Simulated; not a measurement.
Reaction (formal hydrolysis of the Si–Ga bond): `C[Si](C)(C)[Ga]([Cl])[Cl]` + H₂O → trimethylsilanol + `[Cl][GaH][Cl]`

Computed with an electronic-structure code on PBE0-D4/def2-TZVP structures; ΔE is electronic, products minus reactants. CCSD(T)/CBS is the MP2 limit (def2-TZVPP, def2-QZVPP) plus CCSD(T) − MP2 in def2-TZVPP, frozen cores. This one scheme is used for every species. Functionals use def2-TZVPP. HSE06 is defined as in plane-wave codes. For Ga outer-core shells are correlated without core-valence functions, which leaves a few kJ/mol of doubt a bond. Scalar relativity is left out up to krypton. Each species was taken in one conformer, which may not be the lowest.

CCSD(T)/CBS gives -63.6 kJ/mol.

**Question.** Another level gave -69.2 kJ/mol. Which?
A. LC-ωPBE/def2-TZVPP
B. HSE06/def2-TZVPP
C. CAM-B3LYP/def2-TZVPP
D. r2SCANh-D4/def2-TZVPP

**Answer.** D. r2SCANh-D4 -69.2, LC-ωPBE -75.2, CAM-B3LYP -84.1, HSE06 -61.5 kJ/mol.

Largest T1 diagnostic among the species: 0.011.

In def2-TZVPP, CCSD(T) changes the Hartree–Fock value by +32.0 kJ/mol (the triples alone add +4.7 kJ/mol) and MP2 changes it by +32.3 kJ/mol. The D4 term adds +11.9 kJ/mol with B3LYP and +7.4 kJ/mol with PBE0; it sums over pairs of atoms, weighted by their polarisabilities, and B3LYP, whose exchange is more repulsive, gets the larger term. At CCSD(T), def2-SVP lies −4.2 kJ/mol from the extrapolated value and def2-TZVPP −4.6 kJ/mol.

B3LYP here is the variant with VWN-RPA as its local correlation; programs differ in this.

CCSD(T)/CBS has its own doubt, a few kJ/mol and more with outer-core shells, so smaller differences from it don't rank the levels.

Wall times of runs on species here (3 to 16 atoms): CCSD(T)/def2-QZVPP single point, 1.4 s on 2 threads; PBE0-D4/def2-TZVP vibrational analysis (4 runs), 0.8 s to 2.4 min each on 2 threads, plus one NVIDIA H100 GPU for 2 of the runs. The processor was AMD EPYC 7R13 (where recorded). Some hosts and some GPUs were shared with other jobs. The program was a development build.
